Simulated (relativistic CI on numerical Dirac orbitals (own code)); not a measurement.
# Inner-shell lines of Bk⁶⁴⁺

Method of calculation: Dirac-Coulomb-Breit CI, KLI orbitals optimised for each configuration, model QED, unscaled Slater integrals (own radial code, finite nucleus).

Configuration list (outside the closed core 1s2 2s2 3s2 3p6 3d10): 2p⁶4s²4p³, 2p⁵4s²4p³4d, 2p⁵4s²4p³5s, 2p⁵4s²4p³5d, 2p⁶4s4p⁴, 2p⁵4s4p⁴5s. Levels of other configurations are missing.

The table holds the strongest lines. The upper levels have an inner-shell vacancy. Auger decay, open to those above the ionisation limit, is not computed, and radiative decays to configurations outside the model are missing too. Absolute energies can be off by a few tenths of a per cent, so close lines can change order. LS names give the leading component, which can be well under half, for lower levels too. Brackets number the levels in order of energy.

| λ (Å) | Upper | Lower | A (s⁻¹) | gA (s⁻¹) |
| --- | --- | --- | --- | --- |
| 0.642685 | 2p⁵4s²4p³4d ²D5/2 [34] | 2p⁶4s²4p³ ²P°3/2 [1] | 1.48e+15 | 8.85e+15 |
| 0.642678 | 2p⁵4s²4p³4d ⁴D7/2 [93] | 2p⁶4s²4p³ ²D°5/2 [3] | 4.65e+14 | 3.72e+15 |
| 0.642667 | 2p⁵4s²4p³4d ⁴P5/2 [87] | 2p⁶4s²4p³ ⁴S°3/2 [2] | 1.68e+15 | 1.01e+16 |
| 0.642614 | 2p⁵4s²4p³4d ²F7/2 [95] | 2p⁶4s²4p³ ²D°5/2 [3] | 1.03e+15 | 8.22e+15 |
| 0.64242 | 2p⁵4s²4p³4d ²D3/2 [109] | 2p⁶4s²4p³ ²P°1/2 [4] | 9.38e+14 | 3.75e+15 |
| 0.642403 | 2p⁵4s²4p³4d ²D5/2 [100] | 2p⁶4s²4p³ ²D°5/2 [3] | 6.08e+14 | 3.65e+15 |
| 0.642376 | 2p⁵4s²4p³4d ²D5/2 [139] | 2p⁶4s²4p³ ²P°3/2 [8] | 1.94e+15 | 1.16e+16 |
| 0.642258 | 2p⁵4s²4p³4d ²P3/2 [38] | 2p⁶4s²4p³ ²P°3/2 [1] | 1.28e+15 | 5.10e+15 |
| 0.642218 | 2p⁵4s²4p³4d ²D3/2 [113] | 2p⁶4s²4p³ ²P°1/2 [4] | 7.98e+14 | 3.19e+15 |
| 0.641863 | 2p⁵4s²4p³4d ²D5/2 [112] | 2p⁶4s²4p³ ²D°5/2 [3] | 7.27e+14 | 4.36e+15 |
| 0.593179 | 2p⁵4s²4p³5d ²F7/2 [298] | 2p⁶4s²4p³ ²D°5/2 [3] | 3.95e+14 | 3.16e+15 |
| 0.513317 | 2p⁵4s²4p³4d ²D3/2 [362] | 2p⁶4s²4p³ ²P°3/2 [1] | 1.15e+15 | 4.61e+15 |
| 0.513259 | 2p⁵4s²4p³4d ²D5/2 [363] | 2p⁶4s²4p³ ²P°3/2 [1] | 1.42e+15 | 8.49e+15 |
| 0.513237 | 2p⁵4s²4p³4d ²D3/2 [383] | 2p⁶4s²4p³ ²P°1/2 [4] | 1.03e+15 | 4.12e+15 |
| 0.513205 | 2p⁵4s²4p³4d ²D3/2 [379] | 2p⁶4s²4p³ ⁴S°3/2 [2] | 1.29e+15 | 5.15e+15 |
| 0.513171 | 2p⁵4s²4p³4d ²F7/2 [382] | 2p⁶4s²4p³ ²D°5/2 [3] | 1.41e+15 | 1.12e+16 |
| 0.51289 | 2p⁵4s²4p³4d ²D5/2 [384] | 2p⁶4s²4p³ ²D°5/2 [3] | 6.53e+14 | 3.92e+15 |
| 0.512714 | 2p⁵4s²4p³4d ²D5/2 [384] | 2p⁶4s²4p³ ⁴S°3/2 [2] | 5.78e+14 | 3.47e+15 |
| 0.480611 | 2p⁵4s²4p³5d ²D5/2 [439] | 2p⁶4s²4p³ ²P°3/2 [1] | 6.49e+14 | 3.89e+15 |
| 0.480557 | 2p⁵4s²4p³5d ²F5/2 [477] | 2p⁶4s²4p³ ⁴S°3/2 [2] | 5.30e+14 | 3.18e+15 |

Timing: the calculation behind this took 1.2 s of wall time on one thread (processor not recorded).
